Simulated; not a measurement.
Results of a calculation; reference values are marked as such.
Fr V, configuration [Xe] 4f14 5d10 6s1 6p4 (not the ground configuration). Level of theory: scalar-relativistic Kohn-Sham, revPBE, spin-polarised, spherical densities, finite nucleus; open shells are filled with parallel spins first (spin-orbit coupling, left out, can overturn this in heavy ions); Fermi nuclear charge, rms radius 5.6951 fm (a radial shooting solver on a logarithmic mesh with Libxc functionals).

Radial electron density D(r) = 4 pi r^2 rho(r):

r (bohr),D(r) (e/bohr),spin D(r)
0.001404,26.07,0.00429
0.001888,37.84,0.00612
0.002538,53.31,0.00840
0.003412,72.17,0.0110
0.004588,92.69,0.0133
0.006168,111.1,0.0149
0.008293,122.2,0.0150
0.01115,122.0,0.0148
0.01487,113.6,0.0182
0.01999,109.5,0.0321
0.02688,125.2,0.0567
0.03614,155.7,0.0699
0.04859,167.2,0.0372
0.06533,144.1,-0.00918
0.08783,134.1,0.0473
0.1181,157.6,0.137
0.1588,139.7,0.0318
0.2135,95.66,0.0635
0.287,107.2,0.257
0.3858,97.11,0.0136
0.5188,49.70,0.324
0.6974,33.28,0.529
0.9377,24.72,-0.0382
1.261,11.79,1.10
1.695,5.748,2.32
2.279,2.650,1.41
3.064,0.5855,0.293
4.119,0.04527,0.0194
5.538,0.0008260,0.000280

D(r) has 4 maxima, at r = 0.00958, 0.0459, 0.127, 0.321 bohr, and minima at 0.0189, 0.0811, 0.228 bohr, inside which lie 1.86, 10.91, 30.04 electrons.

Time and hardware: the calculation behind this took 0.42 s on one thread of Arm Neoverse N1. The host was shared, so the time is rough.
